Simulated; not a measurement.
`BCOC[SiH3]` + `C#C` → `C#CC[SiH3]` + `BCO` at 298.15 K and 1 bar (formal exchange of groups at a C–O bond).

Computed with an electronic-structure code on PBE0-D4/def2-TZVP structures; ΔE is electronic, products minus reactants. CCSD(T)/CBS is the MP2 limit (def2-TZVPP, def2-QZVPP) plus CCSD(T) − MP2 in def2-TZVPP, frozen cores. This one scheme is used for every species. One conformer a species, not always the lowest. Close contacts that the SMILES don't draw, and that count in the energies: O···B 1.68 Å in `BCO`.

```
     species  CCSD(T)/CBS energy (Eh)  H − E (kJ/mol)  S (J/(mol·K))
`BCOC[SiH3]`               -470.50580           296.5          362.7
       `C#C`                -77.22717            80.8          200.2
`C#CC[SiH3]`               -406.77430           204.5          311.2
       `BCO`               -140.98918           180.2          257.9
```

H − E and S are ideal-gas, rigid-rotor, harmonic terms from PBE0-D4/def2-TZVP, for one conformer and one mirror image of each species. 1 Eh = 2625.50 kJ/mol, R = 8.31446 J/(mol·K).

Problem. By hand: ΔE, ΔH, ΔS and ΔG.

Solution. ΔE = (-406.77430) + (-140.98918) − (-470.50580) − (-77.22717) = -0.03051 Eh = -80.1 kJ/mol. Δ(H − E) = 204.5 + 180.2 − 296.5 − 80.8 = 7.4, so ΔH = -72.7 kJ/mol. ΔS = 311.2 + 257.9 − 362.7 − 200.2 = 6.2 J/(mol·K). ΔG = -72.7 − 298.15 × (6.2)/1000 = -74.5 kJ/mol.

Problem. By hand: the equilibrium constant, and the temperature at which ΔG would vanish if ΔH and ΔS stayed fixed.

Solution. log₁₀ K = −ΔG/(RT ln 10) = 13.1. ΔH and −TΔS have one sign here, so there is no such temperature.

The number of gas molecules stays the same, so ΔS is small and ΔH decides. A doubt of 5 kJ/mol in ΔE shifts log₁₀ K by 0.9 here. Other conformers and mirror images would add mixing entropy, several J/(mol·K) or more a flexible species. These are equilibria of isolated gas molecules and say nothing of rates. Largest T1 diagnostic: 0.013 (customary marks: 0.02 for closed shells, 0.045 for open ones).

ΔS is within the doubt of such terms, so its sign, and with it that verdict, could turn.

Wall times of runs on species here (4 to 14 atoms): PBE0-D4/def2-TZVPP single point (4 runs), 0.4 to 3.6 s each on 2 to 4 threads; CCSD(T)/def2-QZVPP single point, 10 s on 2 threads; MP2/def2-QZVPP single point (3 runs), 10 to 38 s each on 2 to 4 threads; PBE0-D4/def2-TZVP relaxation (4 runs), 2.4 to 52 s each on 2 to 4 threads; CCSD(T)/def2-TZVPP single point (4 runs), 1.1 s to 4.6 min each on 2 to 4 threads; PBE0-D4/def2-TZVP vibrational analysis (4 runs), 6 s to 3.8 min each on 2 to 4 threads. They ran on various AMD EPYC and Arm Neoverse processors (where recorded). Some hosts were shared with other jobs. The program was a development build.
